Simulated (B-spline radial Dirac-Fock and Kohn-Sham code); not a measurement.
# Magnetic form factor of the 6d shell of Th

System: atomic thorium in the configuration 1s2 2s2 2p6 3s2 3p6 3d10 4s2 4p6 4d10 4f14 5s2 5p6 5d10 6s2 6p6 6d2 7s2.

Input file task.json (cfg lists n, l and occupation; rrms is the nuclear radius in fm):

```json
{"items": [{
  "Z": 90,
  "q": 0,
  "cfg": [[1, 0, 2], [2, 0, 2], [2, 1, 6], [3, 0, 2], [3, 1, 6], [3, 2, 10], [4, 0, 2], [4, 1, 6], [4, 2, 10], [4, 3, 14], [5, 0, 2], [5, 1, 6], [5, 2, 10], [6, 0, 2], [6, 1, 6], [6, 2, 2], [7, 0, 2]],
  "A": 232,
  "rrms": 5.7848,
  "do": ["scatter"],
  "s": [0.0, 0.05, 0.1, 0.15, 0.2, 0.25, 0.3, 0.35, 0.4, 0.45, 0.5, 0.6, 0.7, 0.8, 0.9, 1.0, 1.1, 1.2, 1.4, 1.6, 1.8, 2.0, 2.5, 3.0, 3.5, 4.0, 5.0, 6.0],
  "pz": [0, 0.1, 0.2, 0.3, 0.4, 0.5, 0.6, 0.8, 1.0, 1.2, 1.4, 1.6, 1.8, 2.0, 2.5, 3.0, 4.0, 5.0, 7.0, 10.0, 15.0, 20.0, 30.0, 40.0, 60.0, 100.0],
  "hv_scatter": [1000, 2000, 5000, 8047.8, 10000, 17479.3, 20000, 30000, 50000, 100000, 200000, 500000, 1000000]
}]}
```

Run with: `python xray_run.py task.json out`

Level of theory: configuration-average Dirac-Fock orbitals; a B-spline atomic structure program. ⟨j_K⟩ is the integral of the 6d radial density with the spherical Bessel function j_K(4πsr), s = sin θ/λ.

```
s (Å⁻¹)     ⟨j0⟩     ⟨j2⟩     ⟨j4⟩
      0   1.0000   0.0000   0.0000
   0.05   0.8125   0.0714   0.0025
    0.1   0.4394   0.1851   0.0257
   0.15   0.1462   0.2225   0.0679
    0.2   0.0029   0.1854   0.1020
   0.25  -0.0369   0.1214   0.1132
    0.3  -0.0296   0.0637   0.1041
   0.35  -0.0098   0.0241   0.0838
    0.4   0.0070   0.0024   0.0604
   0.45   0.0164  -0.0061   0.0391
    0.5   0.0192  -0.0067   0.0222
    0.6   0.0135   0.0009   0.0030
    0.7   0.0047   0.0076  -0.0021
    0.8  -0.0009   0.0096  -0.0006
    0.9  -0.0026   0.0081   0.0025
      1  -0.0019   0.0053   0.0048
    1.1  -0.0003   0.0026   0.0057
    1.2   0.0012   0.0006   0.0054
    1.4   0.0027  -0.0008   0.0033
    1.6   0.0024  -0.0002   0.0011
```

Radial moments of the shell: ⟨r²⟩ = 11.36, ⟨r⁴⟩ = 234.2, ⟨r⁶⟩ = 8256 in powers of bohr.

Values without a named source are computed, but for edge energies of neutral atoms, which are taken from tables.
